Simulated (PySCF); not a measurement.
C6H12N2 (charge +1 and doublet state).
Geometry (GFN2-xTB, Å), atoms numbered from 1 in this order:
```xyz
20
C6H12N2 angstrom
C      1.789   -0.721   -0.140
C      0.714    0.122   -0.811
C      0.544    1.481   -0.134
C     -0.543    1.313    0.878
N     -0.847    2.141    1.745
C     -1.211   -0.032    0.681
C     -0.710   -0.496   -0.723
N     -0.773   -1.890   -0.836
H      2.745   -0.209   -0.208
H      1.578   -0.885    0.914
H      1.901   -1.681   -0.638
H      0.972    0.237   -1.867
H      0.222    2.249   -0.841
H      1.457    1.841    0.342
H     -1.584    2.077    2.431
H     -2.298    0.018    0.745
H     -0.859   -0.711    1.462
H     -1.351   -0.046   -1.487
H     -0.188   -2.459   -0.245
H     -1.562   -2.337   -1.271
```

The hyperfine couplings belong to this conformer and change with its torsions.

Identity: `[H]/N=C1/C[C@@H](C)[C@@H]([NH2+])C1` [radical] (charge +1).

Level of theory: UKS B3LYP, pcH-1 on C H N, non-relativistic, mean-field spin-orbit, GIAO (PySCF). One conformer (not necessarily the lowest) at the GFN2-xTB geometry, without solvent, vibrations or thermal averaging. A GFN2-xTB geometry isn't a minimum of the functional, and hyperfine couplings can be far from their values at a DFT geometry, by a factor of two or more for some ions and for spin on atoms past the first row. The SCF solution wasn't tested for stability.

Problem. Where do the isotropic ENDOR lines of C4, C7, C6, N5, N8, H15, H20, H19, H12 and H17 fall at 332.5 mT, to first order?

Solution. ν± = |νn ± a/2|, one line for each electron-spin manifold; νn = |g_N| × 7.62259 MHz/T × B.

```json
{"nuclei": "C4", "isotope": "13C", "g_N": "1.4048", "νn (MHz)": "3.56", "a_iso (MHz)": "-26.66", "lower line (MHz)": "9.77", "upper line (MHz)": "16.89"}
{"nuclei": "C7", "isotope": "13C", "g_N": "1.4048", "νn (MHz)": "3.56", "a_iso (MHz)": "-20.42", "lower line (MHz)": "6.65", "upper line (MHz)": "13.77"}
{"nuclei": "C6", "isotope": "13C", "g_N": "1.4048", "νn (MHz)": "3.56", "a_iso (MHz)": "-13.54", "lower line (MHz)": "3.21", "upper line (MHz)": "10.33"}
{"nuclei": "N5", "isotope": "14N", "g_N": "0.4038", "νn (MHz)": "1.02", "a_iso (MHz)": "47.73", "lower line (MHz)": "22.84", "upper line (MHz)": "24.89"}
{"nuclei": "N8", "isotope": "14N", "g_N": "0.4038", "νn (MHz)": "1.02", "a_iso (MHz)": "18.82", "lower line (MHz)": "8.39", "upper line (MHz)": "10.44"}
{"nuclei": "H15", "isotope": "1H", "g_N": "5.5857", "νn (MHz)": "14.16", "a_iso (MHz)": "51.39", "lower line (MHz)": "11.54", "upper line (MHz)": "39.85"}
{"nuclei": "H20", "isotope": "1H", "g_N": "5.5857", "νn (MHz)": "14.16", "a_iso (MHz)": "-31.75", "lower line (MHz)": "1.72", "upper line (MHz)": "30.03"}
{"nuclei": "H19", "isotope": "1H", "g_N": "5.5857", "νn (MHz)": "14.16", "a_iso (MHz)": "-30.15", "lower line (MHz)": "0.92", "upper line (MHz)": "29.23"}
{"nuclei": "H12", "isotope": "1H", "g_N": "5.5857", "νn (MHz)": "14.16", "a_iso (MHz)": "26.71", "lower line (MHz)": "0.80", "upper line (MHz)": "27.51"}
{"nuclei": "H17", "isotope": "1H", "g_N": "5.5857", "νn (MHz)": "14.16", "a_iso (MHz)": "-11.32", "lower line (MHz)": "8.50", "upper line (MHz)": "19.82"}
```

The rows for 13C, of low natural abundance, apply to labelled samples.

Problem. Which pairs are centred on the nuclear Larmor frequency, and which on half the coupling?

Solution. Centred on νn, since |a| < 2νn: H12 and H17. Centred on |a|/2 and split by 2νn: C4, C7, C6, N5, N8, H15, H20 and H19.

Problem. At what field would the lower line of N8 fall to zero frequency?

Solution. Where νn = |a|/2, that is B = 9.41 MHz/(0.4038 × 7.62259 MHz/T) = 3060 mT, as far as first order holds there.

Couplings of abundant isotopes left out: H16 (-10.8 MHz), H18 (6.9 MHz), H14 (4.7 MHz), H13 (-3.2 MHz) and H9/H10/H11 (2.2 MHz).

H19 and H20 aren't averaged: N8 is flat or nearly so (angle sum 357°), and its turn about the short N8–C7 bond (1.40 Å) is taken as slow.

Cost: the PySCF run behind this (20 atoms in its input) took 2.2 min (wall time) on one thread of Arm Neoverse V1, with a peak memory of 1.1 GiB. The host was shared with other jobs.
